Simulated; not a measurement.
Reactions of Cl$_{2}$H$_{3}$InSi, SMILES `[SiH3][In]([Cl])[Cl]`.

Calculated with an electronic-structure code (gas phase, PBE0-D4/def2-TZVP geometries, no zero-point term in ΔE). CCSD(T)/CBS is the MP2 limit (def2-TZVPP, def2-QZVPP) plus CCSD(T) − MP2 in def2-TZVPP, frozen cores. This one scheme is used for every species, atoms too. DFT in def2-TZVPP. No spin–orbit coupling; open shells (•) take unrestricted orbitals. Spin–orbit coupling would lower the free atoms: a little for Cl, Si; strongly for In. def2 core potentials past Kr. Bonds to Br, I, In are less sure, by a few kJ/mol each and by 10 to 20 or more in all where they break to atoms, as the def2 sets lack core-valence functions. Scalar relativity is left out up to krypton. Each species was taken in one conformer, which may not be the lowest. Close contacts that the SMILES don't draw, and that count in the energies: S···Al 2.54 Å in `[AlH2][O]CS`; S···Al 2.50 Å in `[AlH2][O]CS[SiH3]`.

```
                                                                      reaction  CCSD(T)/CBS(def2) (kJ/mol)
         `[SiH3][In]([Cl])[Cl]` + `O[SiH3]` → `[SiH3][O][In]([Cl])[Cl]` + SiH₄                          10
      `[SiH3][In]([Cl])[Cl]` + `OB(Cl)Cl` → `[SiH3]OB(Cl)Cl` + `[Cl][InH][Cl]`                         -43
                           `[SiH3][In]([Cl])[Cl]` → `[Cl][InH][Cl]` + `[SiH2]`                         282
                  `[SiH3][In]([Cl])[Cl]` + CH₃SH → `C[S][In]([Cl])[Cl]` + SiH₄                         -40
    `[SiH3][In]([Cl])[Cl]` + `OC(O)(O)F` → `OC(O)(F)O[SiH3]` + `[Cl][InH][Cl]`                           ?
                    `[SiH3][In]([Cl])[Cl]` + HBr → `[Cl][In]([Cl])[Br]` + SiH₄                         -77
`[SiH3][In]([Cl])[Cl]` + `[AlH2][O]CS` → `[AlH2][O]CS[SiH3]` + `[Cl][InH][Cl]`                         -12
            `[SiH3][In]([Cl])[Cl]` + `C=CCS` → `C=CCS[SiH3]` + `[Cl][InH][Cl]`                           ?
                             `[SiH3][In]([Cl])[Cl]` → 2 Cl• + 3 H• + In• + Si•                           ?
                      `[SiH3][In]([Cl])[Cl]` + HI → `[Cl][In]([Cl])[I]` + SiH₄                         -94
```

Problem. Fill in the missing values. (Estimate.)

Solution. Computed: `[SiH3][In]([Cl])[Cl]` + `OC(O)(O)F` → `OC(O)(F)O[SiH3]` + `[Cl][InH][Cl]`: -40.3 kJ/mol; `[SiH3][In]([Cl])[Cl]` + `C=CCS` → `C=CCS[SiH3]` + `[Cl][InH][Cl]`: -15.9 kJ/mol; `[SiH3][In]([Cl])[Cl]` → 2 Cl• + 3 H• + In• + Si•: +1862.1 kJ/mol.

Largest T1 diagnostic: 0.015, for In•.

Wall-clock times of runs on species here (2 to 13 atoms): PBE0-D4/def2-TZVPP single point (20 runs), 0.25 to 4.9 s each on 2 to 4 threads; CCSD(T)/def2-QZVPP single point (6 runs), 2.1 to 14 s each on 2 to 4 threads, plus one NVIDIA H100 GPU for one of the runs; MP2/def2-QZVPP single point (14 runs), 4.3 to 34 s each on 2 to 4 threads; PBE0-D4/def2-TZVP relaxation (20 runs), 1.3 to 99 s each on 2 to 4 threads; CCSD(T)/def2-TZVPP single point (20 runs), 0.35 s to 4.1 min each on 2 to 4 threads, plus one NVIDIA H100 GPU for one of the runs; PBE0-D4/def2-TZVP vibrational analysis (18 runs), 0.9 s to 3.9 min each on 2 to 4 threads. They ran on various AMD EPYC, Arm Neoverse and Intel Xeon processors (where recorded). Some hosts and some GPUs were shared, and the program was a development build.
